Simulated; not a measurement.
Input (CCSD(T)/STO-3G):

Input:
```yaml
crystal:
  periodic: [false, false, false]
  atoms:
    - {symbol: O, position_ang: [-2.09899083, 0.33409153, 0.37067787]}
    - {symbol: C, position_ang: [-0.97246418, 0.15478488, 0.17173536]}
    - {symbol: B, position_ang: [0.48534028, -0.07725049, -0.08571019]}
    - {symbol: F, position_ang: [1.22605821, 0.90572018, -0.58752276]}
    - {symbol: F, position_ang: [1.01838738, -1.26296341, 0.19115785]}
basis:
  gaussian:
    orbitals: STO-3G
magnetization: {spin_polarized: true, initial_magnetization: 1}
correlation: {method: ccsd_t, electrons: outside_noble_gas}
```

Output:

```
Functional definition: HF
integrals: 0.00 GiB planned
352 factors; integrals over basis functions are off by at most 7.2e-5 eV
mean field: 0.07 GiB planned
mean field evaluation 1: about -9023.1073 eV, gradient 2.5e1 eV
mean field evaluation 2: about -9023.2129 eV, gradient 2.5e1 eV
mean field evaluation 4: about -9027.2067 eV, gradient 2.2e0 eV
mean field evaluation 8: about -9027.2676 eV, gradient 1.8e-3 eV
mean field evaluation 16: about -9027.0746 eV, gradient 2.2e0 eV
mean field evaluation 32: about -9026.7892 eV, gradient 1.0e0 eV
mean field evaluation 64: about -9026.3745 eV, gradient 1.2e-3 eV
mean field evaluation 96: about -9026.3778 eV, gradient 2.8e-1 eV
mean field evaluation 128: about -9027.2643 eV, gradient 1.1e-1 eV
mean field -9027.26449217 eV, -331.7458511877 hartree, gradient 2.1e-6 eV, S^2 0.752918; 8 other end points of the search recorded, 0 dependent functions left out
determinant -9027.26449217 eV, -331.7458511877 hartree, with singles and doubles -9032.99514015 eV, -331.9564486165 hartree
determinant -9026.37449401 eV, -331.7131443583 hartree, with singles and doubles -9031.99769561 eV, -331.9197932057 hartree
5 core orbitals not correlated
reference -9027.26449217 eV, -331.7458511877 hartree; 14, 13 occupied and 6, 7 virtual orbitals, 352 factors
second order -5.16073939 eV of doubles, -0.00000000 eV of singles
coupled cluster: 0.06 GiB planned
cycle   1  -5.73019936 eV  change    4.5e-4 eV  update   1.0e-3
cycle   2  -5.73055653 eV  change   -3.6e-4 eV  update   6.5e-4
cycle   3  -5.73057190 eV  change   -1.5e-5 eV  update   4.3e-4
cycle   4  -5.73055972 eV  change    1.2e-5 eV  update   1.1e-4
cycle   5  -5.73079460 eV  change   -2.3e-4 eV  update   5.5e-5
cycle   6  -5.73083211 eV  change   -3.8e-5 eV  update   2.3e-5
cycle   7  -5.73081849 eV  change    1.4e-5 eV  update   1.0e-5
coupled cluster: 0.06 GiB planned
perturbative correction -0.29617497 eV, -0.0108842295 hartree
Total energy: -9033.29148563 eV, -331.9673391122 hartree
```

It need not be the lowest isomer of its formula.
